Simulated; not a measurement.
Input (CCSD(T,full)/cc-pwCVTZ): A basis named .json is the Basis Set Exchange file of that set.

Input:
```yaml
crystal:
  periodic: [false, false, false]
  atoms:
    - {symbol: C, position_ang: [-0.15940054, 1.57954574, 0.24414693]}
    - {symbol: C, position_ang: [-0.58632340, 0.13898903, 0.30069527]}
    - {symbol: C, position_ang: [-1.82138182, -0.21804191, -0.47909186]}
    - {symbol: O, position_ang: [0.53910135, -0.76358318, -0.30400201]}
    - {symbol: C, position_ang: [1.88247956, -0.77151140, 0.31497741]}
    - {symbol: H, position_ang: [0.74693558, 1.77418607, 0.81533264]}
    - {symbol: H, position_ang: [-0.95501857, 2.17928420, 0.69004743]}
    - {symbol: H, position_ang: [-0.02907078, 1.92168892, -0.78426142]}
    - {symbol: H, position_ang: [-0.61641175, -0.25258926, 1.31557562]}
    - {symbol: H, position_ang: [-1.75598714, 0.11900883, -1.51622686]}
    - {symbol: H, position_ang: [-2.02295121, -1.28766876, -0.44864277]}
    - {symbol: H, position_ang: [-2.66894606, 0.29743958, -0.02481147]}
    - {symbol: H, position_ang: [2.37373398, 0.18120732, 0.14188235]}
    - {symbol: H, position_ang: [2.41739053, -1.59731512, -0.14381901]}
    - {symbol: H, position_ang: [1.71769010, -0.95733920, 1.37092998]}
    - {symbol: H, position_ang: [0.58758162, -0.64312596, -1.26835686]}
basis:
  gaussian:
    orbitals: cc-pwCVTZ.json
total_charge: 1
magnetization: {spin_polarized: false}
correlation: {method: ccsd_t, frozen_orbitals: {C: 0, H: 0, O: 0}}
```

Output:

```
WARN dft: RAYON_NUM_THREADS=12 ignored (pool sized by the plan → 12); use --threads N
Functional definition: HF
integrals: 4.91 GiB planned
2104 factors; integrals over basis functions are off by at most 1.2e-3 eV
2.21 GiB of device memory are held for the factors and their scratch space
mean field: 2.18 GiB planned
mean field evaluation 1: about -6322.5737 eV, gradient 4.8e1 eV
mean field evaluation 2: about -6323.0083 eV, gradient 4.8e1 eV
mean field evaluation 4: about -6328.3527 eV, gradient 5.0e0 eV
mean field evaluation 8: about -6328.4274 eV, gradient 3.4e-1 eV
mean field evaluation 16: about -6322.5731 eV, gradient 4.8e1 eV
mean field -6328.42772627 eV, -232.5654293781 hartree, gradient 2.7e-6 eV, S^2 0.000000; 0 other end points of the search recorded, 0 dependent functions left out
reference -6328.42772627 eV, -232.5654293781 hartree; 21, 21 occupied and 348, 348 virtual orbitals, 2104 factors
second order -32.29336150 eV of doubles, -0.00000000 eV of singles
coupled cluster: 34.04 GiB planned
cycle   1  -33.19476488 eV  change   -9.0e-1 eV  update   9.8e-2
cycle   2  -33.87092344 eV  change   -6.8e-1 eV  update   2.7e-2
cycle   3  -33.97991682 eV  change   -1.1e-1 eV  update   1.2e-2
cycle   4  -33.97063164 eV  change    9.3e-3 eV  update   2.6e-3
cycle   5  -33.97146220 eV  change   -8.3e-4 eV  update   1.1e-3
cycle   6  -33.97200033 eV  change   -5.4e-4 eV  update   3.5e-4
cycle   7  -33.97181721 eV  change    1.8e-4 eV  update   1.5e-4
cycle   8  -33.97176279 eV  change    5.4e-5 eV  update   5.2e-5
cycle   9  -33.97177593 eV  change   -1.3e-5 eV  update   1.6e-5
perturbative correction -1.08059375 eV, -0.0397110880 hartree
Total energy: -6363.48009596 eV, -233.8535802047 hartree
```
